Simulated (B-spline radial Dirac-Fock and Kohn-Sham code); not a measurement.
Photoemission from Fm³⁺ at Ag Lα (2984.4 eV), detector at θ = 54.7°, φ = 0°

System: the Fm³⁺ ion in the configuration 1s2 2s2 2p6 3s2 3p6 3d10 4s2 4p6 4d10 4f14 5s2 5p6 5d10 5f11 6s2 6p6. These are calculated numbers from a radial finite-basis atomic code; the model is Dirac-Hartree-Slater photoionisation with a Latter tail; cross sections with all multipoles, angular parameters from the dipole term and its interference with E2. Thresholds are orbital energies of the model. For linearly polarised light dσ/dΩ = σ/(4π) [1 + β P₂(cos θ) + (δ + γ cos²θ) sin θ cos φ], with θ from the polarisation vector and φ the angle between the beam and the projection of the electron momentum on the plane normal to the polarisation. The dipole factor is 1 + βP₂ and the non-dipole term is the rest of the bracket. Open shells are filled statistically over j.

Input of the calculation (task.json; shells as n, l, electrons):

```json
{"items": [{
  "Z": 100,
  "q": 3,
  "cfg": [[1, 0, 2], [2, 0, 2], [2, 1, 6], [3, 0, 2], [3, 1, 6], [3, 2, 10], [4, 0, 2], [4, 1, 6], [4, 2, 10], [4, 3, 14], [5, 0, 2], [5, 1, 6], [5, 2, 10], [5, 3, 11], [6, 0, 2], [6, 1, 6]],
  "A": 257,
  "rrms": 5.8852,
  "do": "xps",
  "hv": [55.3, 67.7, 100, 131.0, 145.0, 150, 221.0, 277.0, 300, 386.0, 400, 498.0, 499.0, 596.0, 603.0, 700.0, 728.0, 737.0, 800, 1486.9, 2000, 2680.0, 2984.4, 3500.0, 3720.0, 7390.0, 8370.0, 10700.0, 11400.0, 12000.0]
}]}
```

Launch: `python xray2_run.py task.json out`

| subshell | threshold (eV) | σ (kb) | β | γ | δ | dipole factor | non-dipole term | dσ/dΩ (kb/sr) |
| --- | --- | --- | --- | --- | --- | --- | --- | --- |
| 4s | 1959.7 | 11.5 | 1.40 | 1.09 | 0.005 | 1.001 | +0.300 | 1.19 |
| 4p1/2 | 1773.2 | 12.1 | 1.22 | 0.91 | 0.026 | 1.001 | +0.268 | 1.22 |
| 4p3/2 | 1393.0 | 46.1 | 1.24 | 0.34 | 0.009 | 1.001 | +0.101 | 4.04 |
| 4d3/2 | 1095.2 | 62.7 | 1.07 | -0.04 | 0.011 | 1.001 | -0.003 | 4.98 |
| 4d5/2 | 1027.2 | 89.1 | 1.27 | -0.06 | 0.011 | 1.001 | -0.009 | 7.04 |
| 4f5/2 | 633.4 | 63.5 | 1.07 | 0.28 | 0.104 | 1.001 | +0.160 | 5.86 |
| 4f7/2 | 614.4 | 78.9 | 1.06 | 0.31 | 0.104 | 1.001 | +0.168 | 7.34 |
| 5s | 479.5 | 4.06 | 1.54 | 0.75 | -0.002 | 1.001 | +0.203 | 0.389 |
| 5p1/2 | 401.5 | 4.23 | 1.57 | 0.52 | -0.020 | 1.001 | +0.125 | 0.379 |
| 5p3/2 | 302.1 | 12.9 | 1.46 | 0.16 | -0.008 | 1.001 | +0.038 | 1.07 |
| 5d3/2 | 186.7 | 13.5 | 1.28 | -0.05 | 0.013 | 1.001 | -0.002 | 1.07 |
| 5d5/2 | 171.8 | 18.7 | 1.41 | -0.03 | 0.012 | 1.001 | +0.001 | 1.49 |
| 5f5/2 | 43.79 | 5.67 | 1.14 | 0.36 | 0.097 | 1.001 | +0.176 | 0.531 |
| 5f7/2 | 41.49 | 6.89 | 1.12 | 0.38 | 0.097 | 1.001 | +0.184 | 0.650 |
| 6s | 95.73 | 0.890 | 1.56 | 0.67 | -0.003 | 1.001 | +0.181 | 0.0837 |
| 6p1/2 | 71.54 | 0.797 | 1.61 | 0.44 | -0.022 | 1.001 | +0.101 | 0.0699 |
| 6p3/2 | 54.79 | 2.08 | 1.50 | 0.13 | -0.009 | 1.001 | +0.028 | 0.170 |
